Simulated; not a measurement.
The numbers below are computed, except where a source is named.
All-electron atom: Rn3+ in [Hg] 6p3 (the NIST ground configuration). Code: a radial shooting solver on a logarithmic mesh with Libxc functionals. Model: scalar-relativistic Kohn-Sham, r2SCAN, spin-polarised, spherical densities, finite nucleus; open shells are filled with parallel spins first (spin-orbit coupling, left out, can overturn this in heavy ions); meta-GGA in the generalised Kohn-Sham scheme; Fermi nuclear charge, rms radius 5.6915 fm.

Normalised radial functions P(r) = r R(r), r in bohr:

r,5p up,5p down,6s up
0.001417,0.0066,0.0066,0.0593
0.00192,0.0108,0.0108,0.0712
0.002581,0.0173,0.0173,0.0834
0.00347,0.0278,0.0277,0.0948
0.004666,0.0440,0.0440,0.1033
0.006273,0.0689,0.0688,0.1056
0.008434,0.1055,0.1054,0.0968
0.01134,0.1566,0.1564,0.0716
0.01537,0.2236,0.2233,0.0243
0.02066,0.2946,0.2942,-0.0413
0.02778,0.3478,0.3473,-0.1125
0.03735,0.3405,0.3401,-0.1585
0.05021,0.2200,0.2197,-0.1365
0.06751,-0.0358,-0.0357,-0.0210
0.09076,-0.3475,-0.3470,0.1454
0.123,-0.4939,-0.4932,0.2268
0.1654,-0.2296,-0.2293,0.0819
0.2223,0.3566,0.3562,-0.2083
0.2989,0.7199,0.7189,-0.3096
0.4019,0.3305,0.3300,-0.0010
0.5404,-0.5965,-0.5956,0.4159
0.7265,-1.2403,-1.2393,0.3886
0.9846,-1.1150,-1.1163,-0.1891
1.324,-0.5840,-0.5856,-0.7602
1.78,-0.1845,-0.1817,-0.8750
2.393,-0.0332,-0.0307,-0.5761
3.217,-0.0029,-0.0025,-0.2221
4.325,-0.0001,-0.0001,-0.0447
5.815,0.0000,0.0000,-0.0039

5p up: eigenvalue -162.01 eV, 3 radial nodes at r = 0.0652, 0.187, 0.450 bohr, <r> = 0.871 bohr, 90 % of the charge inside 1.25 bohr. 5p down: eigenvalue -161.78 eV, 3 radial nodes at r = 0.0652, 0.187, 0.450 bohr, <r> = 0.871 bohr, 90 % of the charge inside 1.25 bohr. 6s up: eigenvalue -52.791 eV, 5 radial nodes at r = 0.0173, 0.0702, 0.180, 0.402, 0.906 bohr, <r> = 1.80 bohr, 90 % of the charge inside 2.55 bohr.

The calculation behind this took 0.35 s of wall time on one thread (processor not recorded).
